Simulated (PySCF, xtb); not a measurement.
C2H8FNSi, SMILES F[SiH2][C@@H](C)N. One conformer was computed; it need not be the lowest.

Harmonic wavenumbers (cm⁻¹) from GFN2-xTB run with xtb at its own minimum, in rising order: 58, 141, 207, 227, 281, 305, 401, 523, 576, 672, 719, 752, 809, 916, 971, 1018, 1034, 1137, 1200, 1302, 1311, 1409, 1494, 1508, 1568, 2311, 2364, 2764, 3002, 3039, 3046, 3369, 3415.

Q: What does TPSSh-D3(BJ)/def2-SVP run with PySCF 2.14.0 give at its own minimum? (An estimate is asked for; the answer gives what the named calculation found.)

A: 83, 129, 219, 260, 268, 337, 411, 590, 690, 742, 846, 849, 915, 935, 965, 1010, 1044, 1120, 1216, 1329, 1340, 1401, 1480, 1498, 1638, 2263, 2285, 2908, 3018, 3093, 3119, 3446, 3533. Paired by order, the mean absolute difference is 48 cm⁻¹ and the zero-point energies are 62.7 and 64.3 kcal/mol.
